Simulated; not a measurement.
Gas-phase electronic energies from the program, PBE0-D4/def2-TZVP geometries. CCSD(T)/CBS adds triple-zeta CCSD(T) − MP2 to the extrapolated MP2 energy (def2 sets, frozen cores). Functionals use def2-TZVPP. B3LYP here is the variant with VWN-RPA as its local correlation; programs differ in this. HSE06 is defined as in plane-wave codes. def2 core potentials past Kr. For Ga, Sn outer-core shells are correlated without core-valence functions, which leaves a few kJ/mol of doubt a bond. Scalar relativity is left out up to krypton. One conformer a species, not always the lowest.

Consider the cleavage of the B–Sn bond: `C[BH][SnH2][GaH2]` + `C[SiH2]N` → `CBN[SiH2]C` + `[GaH2][SnH3]`.

`C[BH][SnH2][GaH2]`:

Cartesian coordinates in Å:
```
C 0.258 0.254 -2.201
B 0.514 0.888 -0.811
Sn 0.755 -0.326 1.062
Ga -1.556 -0.528 2.285
H -0.405 0.848 -2.837
H -0.048 -0.793 -2.214
H 1.244 0.301 -2.696
H 0.594 2.081 -0.716
H 1.301 -1.913 0.698
H 1.898 0.354 2.142
H -1.953 0.453 3.450
H -2.602 -1.618 1.838
```

`C[SiH2]N`:

Z-matrix (Å, degrees):
```
C
Si 1 1.871
H 1 1.093 2 111.2
H 1 1.094 2 110.5 3 119.8
H 1 1.093 2 111.2 3 -120.4
N 2 1.720 1 116.4 3 60.2
H 2 1.489 1 108.4 3 -179.4
H 2 1.489 1 108.4 3 -60.3
H 6 1.007 2 120.7 1 73.7
H 6 1.007 2 120.7 1 -73.5
```

`CBN[SiH2]C`:

Z-matrix (Å, degrees):
```
C
B 1 1.569
H 1 1.096 2 109.5
H 1 1.095 2 110.2 3 115.4
H 1 1.093 2 115.7 3 -122.0
N 2 1.406 1 122.9 3 116.4
H 2 1.204 1 119.6 3 -63.2
Si 6 1.748 2 128.1 1 -0.3
H 6 1.009 2 116.2 1 -179.8
C 8 1.864 6 112.4 2 -70.2
H 8 1.489 6 106.0 2 169.4
H 8 1.487 6 109.9 2 52.1
H 10 1.092 8 110.9 6 60.5
H 10 1.093 8 110.6 6 -179.6
H 10 1.093 8 110.8 6 -59.5
```

`[GaH2][SnH3]`:

Cartesian coordinates in Å:
```
Ga 1.013 0.239 -1.139
Sn -0.689 -0.169 0.809
H 0.902 1.536 -2.021
H 2.144 -0.806 -1.458
H -0.166 -1.348 1.933
H -1.016 1.260 1.691
H -2.189 -0.711 0.185
```

```csv
level,ΔE (kJ/mol),difference from CCSD(T)/CBS
LDA (SPW92),-147.2,-11.5
PBE-D4,-136.1,-0.4
revPBE-D4,-137.6,-1.9
BLYP-D4,-142.2,-6.5
B97M-V,-151.8,-16.1
PBE0-D4,-139.1,-3.4
B3LYP-D4,-144.4,-8.7
r2SCANh-D4,-141.6,-5.9
r2SCAN0-D4,-142.5,-6.8
HSE06-D4,-138.6,-2.9
BHLYP-D4,-147.3,-11.6
CAM-B3LYP-D4,-150.4,-14.7
ωB97X-V,-144.5,-8.8
ωB97M-V,-146.4,-10.7
B2PLYP,-142.1,-6.4
PBE-QIDH,-140.5,-4.8
PBE,-133.6,2.1
revPBE,-127.9,7.8
BLYP,-136.7,-1.0
r2SCAN,-140.1,-4.4
r2SCANh,-140.8,-5.1
r2SCAN0,-141.6,-5.9
BHLYP,-146.3,-10.6
CAM-B3LYP,-148.6,-12.9
LC-ωPBE,-142.5,-6.8
RPA@PBE/def2-TZVPP,-142.6,-6.9
HF/def2-SVP,-159.1,-23.4
MP2/def2-SVP,-165.4,-29.7
CCSD/def2-SVP,-163.0,-27.3
HF/def2-TZVPP,-147.3,-11.6
MP2/def2-TZVPP,-140.2,-4.5
SCS-MP2/def2-TZVPP,-142.1,-6.4
CCSD/def2-TZVPP,-142.1,-6.4
CCSD(T)/def2-TZVPP,-142.2,-6.5
HF/def2-QZVPP,-147.3,-11.6
MP2/def2-QZVPP,-136.4,-0.7
SCS-MP2/def2-QZVPP,-138.7,-3.0
HF/CBS(def2),-147.3,-11.6
MP2/CBS(def2),-133.6,2.1
CCSD/CBS(def2),-135.6,0.1
CCSD(T)/CBS,-135.7,0
```

Largest T1 diagnostic among the species: 0.014.

In def2-TZVPP, CCSD(T) changes the Hartree–Fock value by +5.1 kJ/mol (the triples alone add −0.1 kJ/mol) and MP2 changes it by +7.1 kJ/mol. Leaving LDA and LC-ωPBE aside and taking each functional with its dispersion term where it has one, the values spread over 15.7 kJ/mol, from B97M-V to PBE-D4. LDA lies −13.5 kJ/mol from PBE without D4.

CCSD(T)/CBS has its own doubt, a few kJ/mol and more with outer-core shells, so smaller differences from it don't rank the levels.

Wall times of runs on species here (7 to 15 atoms): BLYP-D4/def2-TZVPP single point (4 runs), 1.8 to 10 s each on 2 to 4 threads, plus one NVIDIA H100 GPU for one of the runs; PBE0-D4/def2-TZVPP single point (4 runs), 2.3 to 12 s each on 2 to 4 threads, plus one NVIDIA H100 GPU for one of the runs; B3LYP-D4/def2-TZVPP single point (4 runs), 3.1 to 16 s each on 2 to 4 threads, plus one NVIDIA H100 GPU for one of the runs; CCSD(T)/def2-SVP single point (4 runs), 2 to 16 s each on 2 to 4 threads, plus one NVIDIA H100 GPU for one of the runs; MP2/def2-QZVPP single point (4 runs), 13 to 33 s each on 2 to 4 threads, plus one NVIDIA H100 GPU for one of the runs; PBE0-D4/def2-TZVP vibrational analysis (4 runs), 66 s to 3.6 min each on 2 to 4 threads, plus one NVIDIA H100 GPU for one of the runs. They ran on AMD EPYC 7R13 or Arm Neoverse V2 (where recorded). Some hosts and some GPUs were shared, and the program was a development build.
